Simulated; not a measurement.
Correlation energies from several functionals, in hartree. Species: Po31+ [Kr] 4d10 4f7; Ce4+ [Xe]; Lu3+ [Xe] 4f14. Calculated with a radial shooting solver on a logarithmic mesh with Libxc functionals: non-relativistic Kohn-Sham, exchange-only LDA, spin-polarised, spherical densities, point nucleus. Every spin shell is full or empty, so the densities are truly spherical. Functionals are evaluated on that one density, not self-consistently.

\begin{tabular}{lrrr}
functional & Po31+ & Ce4+ & Lu3+ \\ \hline
PW92 & -6.3256 & -5.4007 & -7.1099 \\
VWN5 & -6.3490 & -5.4237 & -7.1398 \\
PZ & -6.3271 & -5.4018 & -7.1137 \\
Chachiyo & -6.2630 & -5.3345 & -7.0301 \\
PBE & -3.4126 & -3.0218 & -4.1263 \\
PBEsol & -3.8439 & -3.4142 & -4.6296 \\
PW91 & -3.7391 & -3.2688 & -4.4368 \\
AM05 & -5.9576 & -5.0437 & -6.6838 \\
OP (B88) & -2.9966 & -2.7617 & -3.6433 \\
TPSS & -3.4151 & -3.0236 & -4.1258 \\
B95 & -4.5322 & -3.7455 & -5.1353 \\
\end{tabular}

Time and hardware: 3 timed runs behind this took 0.17 to 0.25 s of wall time each, on one thread (processor not recorded).
